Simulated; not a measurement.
Values are calculated unless marked as measured or tabulated.
Ionisation ladder of iron, from Fe7+ to Fe15+. Each ion is in the ground configuration listed by NIST, and IE = E(next ion) - E(this ion). Level of theory: non-relativistic Kohn-Sham, PBEsol, spin-unpolarised, spherical densities, point nucleus (a radial shooting solver on a logarithmic mesh with Libxc functionals).

species  configuration  E (hartree)  IE, Delta-SCF (eV)  -e(HOMO) (eV)  HOMO  <r> HOMO (bohr)  IE, NIST (eV)       kind  error (eV)
Fe7+          [Ar] 3d1  -1247.09102              151.27         137.27    3d            0.781         151.06       exp.        +0.2
Fe8+              [Ar]  -1241.53198              234.19         219.80    3p            0.762          233.6  semi-emp.        +0.6
Fe9+      [Ne] 3s2 3p5  -1232.92575              263.56         248.73    3p            0.746          262.1  semi-emp.        +1.5
Fe10+     [Ne] 3s2 3p4  -1223.24026              293.76         278.52    3p            0.731          290.9  semi-emp.        +2.9
Fe11+     [Ne] 3s2 3p3  -1212.44475              324.73         309.13    3p            0.716            331  semi-emp.        -6.1
Fe12+     [Ne] 3s2 3p2  -1200.51101              356.38         340.45    3p            0.703            361  semi-emp.        -4.6
Fe13+     [Ne] 3s2 3p1  -1187.41425              388.55         372.40    3p            0.690            392  semi-emp.        -3.6
Fe14+         [Ne] 3s2  -1173.13516              453.62         437.81    3s            0.688          456.2       exp.        -2.6
Fe15+         [Ne] 3s1  -1156.46507              484.83         469.32    3s            0.678         489.31  semi-emp.        -4.5

Reference values: NIST Atomic Spectra Database (exp. = measured, semi-emp. = semi-empirical, theory = theoretical value adopted there). Errors are taken from the NIST values before rounding. The ionisation energy per charge of the ion left behind rises most, in proportion, at Fe8+ ([Ar]), from 18.909 to 26.021 eV. Against the entries that are not theoretical the mean signed error is -0.4 % and the largest -1.8 %. Relativity is left out here; it binds the outer s electron of Fe15+ more strongly by about 2.1 eV or 0.43 % (one-electron estimate). Spin polarisation and multiplet splitting are left out, so open shells lie too high by an amount that depends on their filling.

Beside tabulated values, note that spin-unpolarised runs miss the spin-polarisation part of the exchange energy of open shells.

Run times: 10 timed runs behind this needed 0.03 to 4.2 s of wall time each (median 0.06 s), on one thread (processor not recorded).
